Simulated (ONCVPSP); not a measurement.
## Building the ONCV potential for I (Z = 53) (PBE, scalar-relativistic).

The input file (ONCVPSP 4.0.1):

```
# ATOM AND REFERENCE CONFIGURATION
# atsym  z   nc   nv     iexc    psfile
  I 53.00    9    2        4      upf
#
#   n    l    f
    1    0    2.00
    2    0    2.00
    2    1    6.00
    3    0    2.00
    3    1    6.00
    3    2   10.00
    4    0    2.00
    4    1    6.00
    4    2   10.00
    5    0    2.00
    5    1    5.00
#
# PSEUDOPOTENTIAL AND OPTIMIZATION
# lmax
    1
#
#   l,   rc,      ep,       ncon, nbas, qcut
    0    1.40    0.00    4    8    4.00
    1    1.95    0.00    4    7    3.50
#
# LOCAL POTENTIAL
# lloc, lpopt,  rc(5),   dvloc0
    4    1    0.90    1.00
#
# VANDERBILT-KLEINMAN-BYLANDER PROJECTORs
# l, nproj, debl
    0    2    0.60
    1    2    1.90
#
# MODEL CORE CHARGE
# icmod, fcfact, rcfact
    2    0.30    0.60
#
# LOG DERIVATIVE ANALYSIS
# epsh1, epsh2, depsh
   -2.00    5.00    0.02
#
# OUTPUT GRID
# rlmax, drl
    6.00    0.01
#
# TEST CONFIGURATIONS
# ncnf
    4
# nvcnf
#   n    l    f
    2
    5    0    2.00
    5    1    4.00
#
    2
    5    0    2.00
    5    1    3.00
#
    2
    5    0    2.00
    5    1    2.00
#
    2
    5    0    1.00
    5    1    6.00
#
```

Command:

```bash
oncvpsp.x < I.dat > I.out
```

Resulting log (shortened: citation, most of the input echo, consistency checks and plot data are left out):

```
ONCVPSP  (Optimized Norm-Conservinng Vanderbilt PSeudopotential)
scalar-relativistic version 4.0.1

#   n    l    f        energy (Ha)
    1    0    2.00    -1.2121791E+03
    2    0    2.00    -1.8728461E+02
    2    1    6.00    -1.6808982E+02
    3    0    2.00    -3.7799889E+01
    3    1    6.00    -3.1580509E+01
    3    2   10.00    -2.2268858E+01
    4    0    2.00    -6.6367360E+00
    4    1    6.00    -4.6880850E+00
    4    2   10.00    -1.8477097E+00
    5    0    2.00    -6.3971309E-01
    5    1    5.00    -2.6040395E-01

Reference configufation results
  iterations    24
  all-electron total energy (Ha)   -7.11639687D+03

Begin loop to  construct optimized pseudo wave functions
and semi-local pseudopoentials for all angular momenta

WARNING wellstate: negative energy specified for n= 6 l=  0
WARNING scattering state with energy  0.25000000
WARNING will be used for the first projector

   Wellstate for l =  0  n =  6
     eigenvalue =   0.2500
     asymptotic potential =   0.7500
     half-point radius =  5.4392

Calculating optimized projector #   1

 for l=   0

    Fraction of norm inside rc  0.181879
    Optimizing pswf for qcut=   4.00 a_B^-1,  ecut=   7.99 Ha

optimize: ERROR ps0norm > uunorm, code will stop
```

The run stopped because the continuity conditions at rc already need more norm inside rc than the all-electron wave has, so norm conservation cannot be met.

The run took about 0.31 s on one core of a shared server CPU.
